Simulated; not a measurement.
Isoelectronic series with 56 electrons, all held in the configuration [Xe] 6s2, which need not be the ground one along the series. Calculated with a radial shooting solver on a logarithmic mesh with Libxc functionals: scalar-relativistic Kohn-Sham, SCAN, spin-unpolarised, spherical densities, finite nucleus; meta-GGA in the generalised Kohn-Sham scheme; Fermi nuclear charge, rms radius of each element as measured or else 0.836 A^(1/3) + 0.57 fm. Total energies (hartree) and mean radii <r> (bohr):

ion,E (hartree),6s,5p,5s
Ba,-8136.7526,4.869,1.918,1.645
Cm40+,-30098.2483,0.8226,0.5500,0.5141
Rf48+,-36746.9840,0.7091,0.4828,0.4468
Cn56+,-44405.4111,0.6188,0.4293,0.3915

Time and hardware: 4 timed runs behind this needed 0.11 to 0.28 s of wall time each, on one thread (processor not recorded).
